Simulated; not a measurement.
Problem. Coulomb parameter of the 5d shell of the gold ion Au2+ in the model configuration [Xe] 4f14 5d7 6p2, as a second difference U = [E(n + 0.5) + E(n - 0.5) - 2 E(n)] / (0.5)^2 with all orbitals relaxed. "Bare": the charge of the atom changes with n. "Screened": the 6p shell takes up the change at fixed total charge, which measures U(5d,5d) + U(6p,6p) - 2 U(5d,6p). All-electron calculation, scalar-relativistic Kohn-Sham, PBE, spin-unpolarised, spherical densities, finite nucleus; Fermi nuclear charge, rms radius 5.4371 fm. Program: a radial shooting solver on a logarithmic mesh with Libxc functionals. Estimate both.

Solution. U(bare) = 13.031 eV, U(screened by 6p) = 2.569 eV, against the Slater integral F0(5d,5d) = 17.406 eV with frozen orbitals.

Cost: 5 timed runs behind this needed 0.22 to 0.32 s of wall time each (median 0.22 s), on one thread (processor not recorded).
